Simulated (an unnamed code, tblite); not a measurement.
Removing and adding an electron: Ni(bpy)Br2 (C₁₀H₈Br₂N₂Ni). Charge 0, multiplicity 1. Geometry: r2SCAN-D4/def2-SVP. The unnamed code, gas phase; energy differences of separate SCF runs; the oxidised species was run as a doublet alone; the reduced species was run as a doublet alone.

```xyz
23

Ni    0.2062   -1.9975   -0.9983
N     0.1428   -1.2846    0.7819
C     0.2261   -1.9724    1.9386
C     0.1716   -1.3560    3.1847
C     0.0249    0.0314    3.2591
C    -0.0618    0.7499    2.0704
C    -0.0002    0.0700    0.8486
C    -0.0798    0.7142   -0.4567
C    -0.2295    2.0922   -0.6501
C    -0.2956    2.5990   -1.9445
C    -0.2090    1.7017   -3.0118
C    -0.0604    0.3428   -2.7529
N     0.0051   -0.1572   -1.5024
H     0.3398   -3.0553    1.8236
H     0.2450   -1.9715    4.0842
H    -0.0210    0.5443    4.2231
H    -0.1767    1.8348    2.0852
H    -0.2936    2.7596    0.2108
H    -0.4126    3.6721   -2.1159
H    -0.2551    2.0418   -4.0489
H     0.0132   -0.4026   -3.5515
Br    0.2852   -2.7719   -3.1675
Br    0.4352   -4.1848   -0.3095
```

The xTB rows come from tblite. Single mean-field runs in def2-TZVP are fitted with def2-universal-jkfit. HOMO above LUMO, or a gap near zero within one spin, warns that the state may not be the lowest or that an electron is smeared out. The order of the spin states hangs on the level: the triplet lies 0.55 eV below the singlet at PBE0-D4/def2-TZVP, but 0.26 eV above it at PBE-D4/def2-TZVP.

Q: Estimate orbital energies and vertical ionisation energies and electron affinities at: GFN1-xTB; GFN2-xTB; PBE-D4/def2-TZVP; r2SCAN-D4/def2-TZVP; PBE0-D4/def2-TZVP.

A: 
| level | −HOMO (eV) | vertical IE (eV) | −LUMO (eV) | vertical EA (eV) | HOMO–LUMO gap (eV) | IE − EA (eV) | remarks |
| --- | --- | --- | --- | --- | --- | --- | --- |
| GFN1-xTB | 9.86 | 12.64 | 9.07 | 6.79 | 0.79 | 5.85 | – |
| GFN2-xTB | 9.91 | 12.31 | 8.97 | 6.83 | 0.94 | 5.48 | – |
| PBE-D4/def2-TZVP | 4.86 | 7.27 | 3.58 | 1.59 | 1.28 | 5.68 | HOMO above zero (-1 doublet), gap within one spin near zero (+1 doublet), gap within one spin near zero (-1 doublet), restricted SCF unstable in HF (singlet) |
| r2SCAN-D4/def2-TZVP | 5.09 | 7.36 | 3.58 | 1.64 | 1.52 | 5.72 | HOMO above zero (-1 doublet), restricted SCF unstable in HF (singlet) |
| PBE0-D4/def2-TZVP | 5.95 | – | 3.04 | 1.76 | 2.92 | – | restricted SCF unstable in HF (singlet), spin-contaminated (⟨S²⟩ 1.02) (-1 doublet) |

Run but left out: PBE0-D4/def2-TZVP (charge +1 doublet: ⟨S²⟩ 1.12, where a pure state has 0.75).   A HOMO above zero means that the electron is unbound at that level or that self-interaction error raises the level; the energy of removing that electron tells which. Raw xTB energy differences between charge states are shifted by several eV; the methods need an empirical correction for them. Sets without diffuse functions give affinities that are too small.

Wall times with 23 atoms in the input: PBE-D4/def2-TZVP single point in the unnamed code (3 runs), 6.5 to 42 s each on 8 threads; PBE0-D4/def2-TZVP single point in the unnamed code (2 runs), 20 s to 1.8 min each on 8 threads; r2SCAN-D4/def2-TZVP single point in the unnamed code (3 runs), 11 s to 2.5 min each on 8 threads. They ran on Intel Xeon 6975P-C. The hosts were shared with other jobs. The unnamed code was a development build.
